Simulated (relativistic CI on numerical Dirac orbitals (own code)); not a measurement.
Radial Dirac CI calculation of Th²⁴⁺.

Command:

```sh
python run_levels.py task.json out
```

Input:

```
atom Th  Z=90  charge=24  electrons=66
nucleus A=232  rms_radius_fm=5.7848
hamiltonian dirac-coulomb  breit=off  qed=on  c_scale=1
orbitals kli  potential=per-configuration
slater_scale 1
correlation none
mixing on
grid step=0.0125 r_max=8
scf mixing=0.2 start=previous max_iterations=150 tolerance=2e-08 node_fill=0.05
configurations
  [Kr] 4d10 4f14 5s2 5p4
  [Kr] 4d10 4f14 5s 5p5
  [Kr] 4d10 4f14 5s2 5p3 5d
  [Kr] 4d10 4f14 5p6
  [Kr] 4d10 4f14 5s2 5p2 5d2
end
```

Output:

```
SCF 1: [Kr] 4d10 4f14 5s2 5p4
 iter      energy (Ha)   residual   last orbital (Ha)
    1    -26104.711281   3.82e+00    -22.08190
    2    -26226.251254   2.06e+00    -23.47378
    3    -26284.294502   4.11e-01    -25.28092
    4    -26285.797175   2.19e-01    -25.59392
    5    -26286.101507   9.43e-02    -25.61959
    6    -26286.141435   3.26e-02    -25.55258
    7    -26286.141552   1.30e-02    -25.49160
    8    -26286.145357   7.60e-04    -25.50689
    9    -26286.145249   3.58e-04    -25.50767
   10    -26286.145185   3.64e-05    -25.50736
   11    -26286.145180   1.75e-06    -25.50731
   12    -26286.145180   6.72e-08    -25.50731
   13    -26286.145180   3.26e-09    -25.50731
SCF 2: [Kr] 4d10 4f14 5s 5p5
 iter      energy (Ha)   residual   last orbital (Ha)
    1    -26282.227620   8.23e-03    -25.50731
    2    -26282.228261   6.50e-03    -25.49858
    3    -26282.229609   2.84e-03    -25.46494
    4    -26282.229192   1.08e-04    -25.45875
    5    -26282.229199   6.68e-05    -25.45869
    6    -26282.229217   1.68e-06    -25.45865
    7    -26282.229217   4.25e-08    -25.45865
    8    -26282.229216   4.17e-08    -25.45865
    9    -26282.229216   2.67e-10    -25.45865
SCF 3: [Kr] 4d10 4f14 5s2 5p3 5d
 iter      energy (Ha)   residual   last orbital (Ha)
    1    -26281.577519   1.51e-02    -21.59306
    2    -26281.578017   1.23e-02    -21.57604
    3    -26281.579124   2.76e-03    -21.50636
    4    -26281.578671   1.22e-04    -21.50367
    5    -26281.578677   8.20e-05    -21.50360
    6    -26281.578702   3.11e-06    -21.50348
      ... 12 steps not shown
SCF 5: [Kr] 4d10 4f14 5s2 5p2 5d2
 iter      energy (Ha)   residual   last orbital (Ha)
    1    -26276.936416   1.58e-02    -21.59306
    2    -26276.937786   1.25e-02    -21.57772
    3    -26276.940179   5.09e-03    -21.51705
    4    -26276.939452   2.47e-04    -21.50790
    5    -26276.939466   1.63e-04    -21.50766
    6    -26276.939514   5.66e-06    -21.50752
    7    -26276.939513   8.83e-08    -21.50751
    8    -26276.939513   3.47e-08    -21.50751
    9    -26276.939513   2.94e-10    -21.50751
orbital energies (Ha): 4p3/2 -55.2985  4d3/2 -46.4371  4d5/2 -45.0263  4f5/2 -33.4057  4f7/2 -33.0375  5s -29.8935  5p1/2 -27.6410  5p3/2 -25.5073
configuration averages (Ha): Dirac-Coulomb, Breit, QED
  5s2 5p4                     -26286.145180    0.000000   24.275717
  5s 5p5                      -26282.229216    0.000000   24.253108
  5s2 5p3 5d                  -26281.578702    0.000000   24.271872
  5p6                         -26278.068175    0.000000   24.230421
  5s2 5p2 5d2                 -26276.939513    0.000000   24.268010
levels: no., configuration, term, J, E (cm-1), weight
   1 5s2 5p4                3P   2                0.0  0.70
   2 5s2 5p4                1S   0            37503.9  0.62
   3 5s2 5p4                3P   1           454323.6  0.99
   4 5s2 5p4                1D   2           477853.8  0.69
   5 5s2 5p3 5d             3D*  2           776694.5  0.31
   6 5s2 5p3 5d             3D*  1           789766.8  0.28
   7 5s2 5p3 5d             3P*  0           790706.6  0.59
   8 5s2 5p3 5d             3F*  3           794958.8  0.28
   9 5s2 5p3 5d             3F*  4           866732.6  0.48
  10 5s2 5p3 5d             3P*  2           867629.2  0.28
  11 5s2 5p3 5d             3D*  3           941032.2  0.35
  12 5s2 5p4                3P   0           945831.6  0.63
  13 5s2 5p3 5d             3D*  1           949715.4  0.32
  14 5s 5p5                 3P*  2           992678.5  0.73
lowest total energy -26263.362815 Ha
end: converged
```

Against the reference input this run has: start potential previous, SCF mixing 0.2, Breit term off. The reference run ends at -26228.831790 Ha with Breit and QED terms.
